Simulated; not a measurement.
Computed with B3LYP-D3(BJ)/def2-SVP // PBE-D3(BJ)/def2-SVP. Gas-phase values, no solvent. B3LYP has the VWN-RPA correlation part, as in Gaussian.

Reference species: Si29H36 nanodot (neutral, multiplicity 1).

The LUMO comes out as -1.78 eV. The vertical ionisation energy (Delta-SCF) is 7.97 eV and the HOMO comes out as -6.98 eV. The dipole moment is 0.00 D.

After one change: the LUMO falls by 0.11 eV; the vertical ionisation energy (Delta-SCF) increases by 0.02 eV; the HOMO stays essentially unchanged; the dipole moment increases by 1.45 D.

Task: Name the change that produced these shifts. The new species is one of these.
A) Si29H34O (one Si=O double bond)
B) Si29H34S (one Si=S double bond)
C) Si29H35-CH3
D) Si29H35-Cl

Result: D, Si29H35-Cl
